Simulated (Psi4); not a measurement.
Intended: F$_{6}$Ti (SMILES [F][Ti-2]([F])([F])([F])([F])[F]), charge -2, singlet, geometry from GFN2-xTB (such geometries of metal compounds can be far from the true shape) (a gas-phase anion, which may not be bound at this level), PBE/3-21G run with Psi4.

Input for Psi4:
```
memory 2 GB

molecule mol {
-2 1
Ti   -0.000000    0.000000    0.000000
F     1.103508   -0.457569   -1.419185
F    -1.103508    0.457569    1.419185
F    -1.179883    0.811629   -1.179118
F    -0.911774   -1.604081   -0.191781
F     0.911774    1.604081    0.191781
F     1.179883   -0.811629    1.179118
}

set {
  basis 3-21g
  reference rks
  scf_type ri
}

energy('pbe')
print_variables()
```

It wrote (shortened):

```
Traceback (most recent call last):
  File "psi4", line 375, in <module>
  File "<string>", line 28, in <module>

RuntimeError:
Fatal Error: RI is not a valid choice
The most recent 5 function calls were:

psi::PsiException::PsiException(std::__cxx11::basic_string<char, std::char_traits<char>, std::allocator<char> >, char const*, int)
psi::Data::assign(std::__cxx11::basic_string<char, std::char_traits<char>, std::allocator<char> >)
psi::Options::set_global_str(std::__cxx11::basic_string<char, std::char_traits<char>, std::allocator<char> > const&, std::__cxx11::basic_string<char, std::char_traits<char>, std::allocator<char> > const&)

Printing out the relevant lines from the Psithon --> Python processed input file:
    F     1.179883   -0.811629    1.179118
    ""","mol")
    core.IO.set_default_namespace("mol")
    core.set_global_option("BASIS", "3-21g")
    core.set_global_option("REFERENCE", "rks")
--> core.set_global_option("SCF_TYPE", "ri")
    energy('pbe')
    print_variables()

!----------------------------------------------------------------------------------!
!                                                                                  !
! Fatal Error: RI is not a valid choice                                            !
! The most recent 5 function calls were:                                           !
! psi::PsiException::PsiException(std::__cxx11::basic_string<char,                 !
!     std::char_traits<char>, std::allocator<char> >, char const*, int)            !
! psi::Data::assign(std::__cxx11::basic_string<char, std::char_traits<char>,       !
!     std::allocator<char> >)                                                      !
! psi::Options::set_global_str(std::__cxx11::basic_string<char,                    !
!     std::char_traits<char>, std::allocator<char> > const&,                       !
!     std::__cxx11::basic_string<char, std::char_traits<char>,                     !
!     std::allocator<char> > const&)                                               !
!                                                                                  !
!----------------------------------------------------------------------------------!
```

Find the mistake and give the fix.

scf_type has a value that isn't offered. The program stops before any SCF cycle: `Fatal Error: RI is not a valid choice`. Mend: df, pk, direct or cd, or the default.
```diff
   reference rks
-  scf_type ri
 }
```
The mended run converges to -1440.74493 Eh.
